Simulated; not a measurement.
Consider the cleavage of the Si–Si bond: `[SiH3][SiH]1O[CH2][AlH]1` + `[OH][Mg][Cl]` → `[SiH3][O][Mg][Cl]` + `[CH2]1O[SiH2][AlH]1`.

Isolated molecules relaxed with PBE0-D4/def2-TZVP; ΔE leaves out vibrations. CCSD(T)/CBS is the MP2 limit (def2-TZVPP, def2-QZVPP) plus CCSD(T) − MP2 in def2-TZVPP, frozen cores. Functionals use def2-TZVPP. B3LYP here is the variant with VWN-RPA as its local correlation; programs differ in this. For Mg outer-core shells are correlated without core-valence functions, which leaves a few kJ/mol of doubt a bond. Each species was taken in one conformer, which may not be the lowest.

Q: Is it downhill or uphill in electronic energy at CCSD(T)/CBS, and by how much? (Estimate.)

A: Computed: Downhill: ΔE = -115.8 kJ/mol.

Q: What do these levels give: ωB97X-V, ωB97M-V, r2SCAN, PBE0, B3LYP, HF/def2-TZVPP, MP2/def2-TZVPP, CCSD(T)/def2-TZVPP, MP2/def2-QZVPP, HF/CBS(def2), MP2/CBS(def2), CCSD/CBS(def2)? (An estimate is asked.)

A: the program gave: ωB97X-V -111.9, ωB97M-V -115.5, r2SCAN -107.8, PBE0 -98.9, B3LYP -115.9, HF/def2-TZVPP -144.3, MP2/def2-TZVPP -121.4, CCSD(T)/def2-TZVPP -116.4, MP2/def2-QZVPP -122.1, HF/CBS(def2) -147.7, MP2/CBS(def2) -120.9, CCSD/CBS(def2) -119.8 kJ/mol.

Largest T1 diagnostic among the species: 0.014.

In def2-TZVPP, CCSD(T) changes the Hartree–Fock value by +27.9 kJ/mol (the triples alone add +4.0 kJ/mol) and MP2 changes it by +22.9 kJ/mol. From PBE to PBE0 (25 % exact exchange), in def2-TZVPP and without D4, ΔE moves by −9.0 kJ/mol. The D4 term adds +4.8 kJ/mol with B3LYP and +2.9 kJ/mol with PBE0; it sums over pairs of atoms, weighted by their polarisabilities, and B3LYP, whose exchange is more repulsive, gets the larger term.

Wall times of runs on species here (4 to 12 atoms): PBE0-D4/def2-TZVPP single point (4 runs), 0.65 to 7.5 s each; B97M-V/def2-TZVPP single point (3 runs), 2.3 to 18 s each; wB97M-V/def2-TZVPP single point (4 runs), 2.7 to 26 s each; MP2/def2-QZVPP single point (3 runs), 25 to 46 s each; PBE0-D4/def2-TZVP relaxation (4 runs), 11 to 87 s each; PBE0-D4/def2-TZVP vibrational analysis (3 runs), 8.5 s to 2.7 min each. They ran on 2 to 4 threads of Arm Neoverse N1 or Arm Neoverse V1 (where recorded). Some hosts were shared, and the program was a development build.
